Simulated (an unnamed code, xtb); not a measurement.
One start relaxed at several levels (xtb for GFN2-xTB, else the unnamed code in def2-TZVP; the unnamed code runs restricted): trigermane (intended: SMILES [GeH3][GeH2][GeH3]), torsions set: Ge1-Ge2-Ge3-H9 = 60 deg, H4-Ge1-Ge2-Ge3 = 0 deg.

```xyz
11

Ge    -1.7365     1.0552     0.0314
Ge    -0.1431    -0.5806     0.7086
Ge     1.8603    -0.6384    -0.5705
H     -1.3189     1.8935    -1.1416
H     -3.0561     0.4535    -0.3658
H     -2.0726     2.0423     1.1140
H     -0.7951    -1.9444     0.7344
H      0.1915    -0.3604     2.1672
H      2.6032     0.6632    -0.5240
H      1.6255    -0.9044    -2.0316
H      2.8421    -1.6795    -0.1220
```
Charge 0, spin multiplicity 1.

The start has about Cs symmetry, which a relaxation tends to keep; saddle points are then followed down their imaginary modes, and whether a run stops on one can hang on numerical noise. Bonds are judged by distance (1.2 times the sum of covalent radii, 1.32 for bridging hydrogen, 1.5 where pieces are held stiffly; atoms across a flat four-ring of two O, N, S or halogen bridges, and doubly bridged s-block atoms, are not joined).

| level | first stationary point | lowering from it (kcal/mol) | final structure | point group | Ge–Ge bonds (Å) | Ge–H bonds (Å) | lowest mode (cm⁻¹) | rough cost (core-s, shared machine) |
|---|---|---|---|---|---|---|---|---|
| GFN2-xTB | first-order saddle, 34i cm⁻¹ | 0.1 | same bonds | C2v | 2.381 | 1.499 to 1.513 | 26 | - |
| PBE | first-order saddle, 71i cm⁻¹ | 0.6 | same bonds | C2v | 2.439 | 1.548 to 1.552 | 61 | 900 |
| PBE0 | first-order saddle, 74i cm⁻¹ | 0.6 | same bonds | C2v | 2.425 | 1.538 to 1.541 | 63 | 2000 |
